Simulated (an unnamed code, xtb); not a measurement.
One start relaxed at several levels (xtb for GFN2-xTB, else the unnamed code in def2-TZVP with def2 ECPs; the unnamed code runs restricted): [TiI3]+ (intended: SMILES [I][Ti+]([I])[I]), all coordinates scaled by 1.25.

```xyz
4

Ti    -0.1407     0.3496     1.0232
I      1.8071    -2.2810     0.6347
I     -2.8611    -0.5833    -0.5865
I      1.1946     2.5147    -1.0714
```
Charge +1, spin multiplicity 1.

Bonds are judged by distance (1.2 times the sum of covalent radii, 1.32 for bridging hydrogen, 1.5 where pieces are held stiffly; atoms across a flat four-ring of two O, N, S or halogen bridges, and doubly bridged s-block atoms, are not joined).

```
level         first stationary point  lowering from it (kcal/mol)  final structure  point group  I–Ti bonds (Å)  lowest mode (cm⁻¹)  rough cost (core-s, shared machine)
------------  ----------------------  ---------------------------  ---------------  -----------  --------------  ------------------  -----------------------------------
GFN2-xTB                     minimum                          0.0       same bonds          C3v  2.637 to 2.638                  62                                    -
PBE                          minimum                          0.0       same bonds          C3v           2.493                  61                                  200
B3LYP (VWN5)                 minimum                          0.0       same bonds          C3v           2.489                  60                                  400
```
